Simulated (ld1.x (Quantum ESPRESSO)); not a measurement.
# Pseudopotential generation for iodine (I): RRKJ, PBE, fully relativistic.

iodine (I), norm-conserving RRKJ (Kleinman–Bylander form), made with ld1.x (Quantum ESPRESSO) 7.5 (PBE, fully relativistic). Core [Kr], reference 4d10 5s2 5p5. Waves: 5s (bound): rc 1.55 bohr; 5p (bound): rc 1.90 bohr; 4d (bound): rc 1.55 bohr. Local part: the d channel. Core correction: none. rho0 = 0.005.

Open shells are filled in proportion to 2j + 1 (rel_dist='average').

All-electron outer shells of the reference configuration (PBE, scalar-relativistic, ld1.x):

| shell | level (eV) | outermost node (bohr) | outermost maximum (bohr) |
| --- | --- | --- | --- |
| 4s | -180.60 | 0.37 | 0.68 |
| 4p | -127.57 | 0.37 | 0.72 |
| 4d | -50.28 | 0.35 | 0.78 |
| 5s | -17.41 | 0.88 | 1.70 |
| 5p | -7.09 | 0.96 | 2.02 |

(1) Is a potential produced?

Results:

(1) No. ld1.x (Quantum ESPRESSO) 7.5 stopped with "compute_phi: phi has nodes before r_c": the RRKJ expansion in Bessel functions gave a pseudo-wave with a node inside its radius. Before that it printed "This function has    1 nodes for 0 < r <    1.877".

Timing: the run behind this lasted 0.11 s of wall time on one thread (processor not recorded).
